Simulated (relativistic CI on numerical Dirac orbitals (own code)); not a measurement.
## What each ingredient does to the levels of Hs IX

Base calculation: Dirac-Coulomb-Breit CI, KLI orbitals optimised for each configuration, model QED (radiative potential, 1s self-energy scaled to tabulated hydrogen-like ionisation energies), unscaled Slater integrals.

Configuration list (outside the closed core [Xe] 4f14 5d10): 5f14 6s2 6p6, 5f14 6s2 6p5 6d, 5f13 6s2 6p6 6d, 5f14 6s2 6p5 6f, 5f13 6s2 6p6 7s, 5f14 6s2 6p5 7s, 5f13 6s2 6p6 5g, 5f14 6s 6p6 6d, 5f14 6s2 6p5 6g, 5f13 6s2 6p6 7p, 5f14 6s2 6p5 7p. Double excitations out of closed p, d and f shells are left out; levels of such configurations are missing from the list, as are those of other unlisted configurations, and high levels can miss mixing partners.

Variants: (1) valence Slater integrals scaled by 0.9; (2) non-relativistic limit. Shifts of the energy above 5f14 6s2 6p6 1S_0, in cm⁻¹, for the lowest level and the first level of each name with at least 55 % of one term (blank where a level changes its place among those of its configuration and J or its character, or is not in the variant):

| Level | Base | Δ(1) | Δ(2) |
| --- | --- | --- | --- |
| 5f14 6s2 6p6 1S_0 | 0 | 0 | 0 |
| 5f14 6s2 6p5 6d 3P°_0 | 314416 | +2317 | -16556 |
| 5f14 6s2 6p5 6d 3P°_1 | 324061 | +1699 | -26202 |
| 5f14 6s2 6p5 6d 3F°_3 | 334484 | +353 | -26086 |
| 5f14 6s2 6p5 6d 3F°_4 | 349932 | +1506 | -41534 |
| 5f14 6s2 6p5 6d 3D°_3 | 369780 | -549 | -41925 |
| 5f13 6s2 6p6 6d 3P°_2 | 373467 | +1062 | +148326 |
| 5f13 6s2 6p6 6d 3H°_6 | 402895 | +610 | +127954 |
| 5f13 6s2 6p6 6d 3P°_1 | 405693 | +822 | +116100 |
| 5f13 6s2 6p6 6d 3G°_5 | 414700 | -572 |  |
| 5f13 6s2 6p6 6d 3G°_3 | 425900 | -637 | +118236 |
| 5f13 6s2 6p6 6d 3P°_0 | 430183 | +1317 | +91610 |
| 5f14 6s2 6p5 7s 3P°_2 | 435414 | +78 | +92083 |
| 5f13 6s2 6p6 6d 3D°_1 | 438922 | +20 | +97940 |

At this charge configurations can still be misplaced by up to about 7 % of their energy. Levels and lines within the n = 5 or 6 shells can be off by up to 10 % or somewhat more, and those that change n by about 2 %, since core polarisation is missing. Levels that differ in their count of f electrons can be misplaced by several ten thousand cm⁻¹, since the correlation energy of f electrons is missing or only estimated; rates across such gaps can be off by orders of magnitude.

Ionisation energy from the two ground configurations alone: base 155.364 eV. The NIST ASD value (theoretical) is 159.9 eV. The gap of more than 2 % comes from missing correlation, or from a tabulated value that is itself an estimate.

LS names give the leading component of a level, which can be under half, so a name can repeat, a term be missing and a line seem to break the LS rules.

Run times: 3 timed runs behind this took 1.1 to 1.5 s of wall time each, on one thread of Arm Neoverse V2. The hosts were shared with other jobs, which can slow a run.
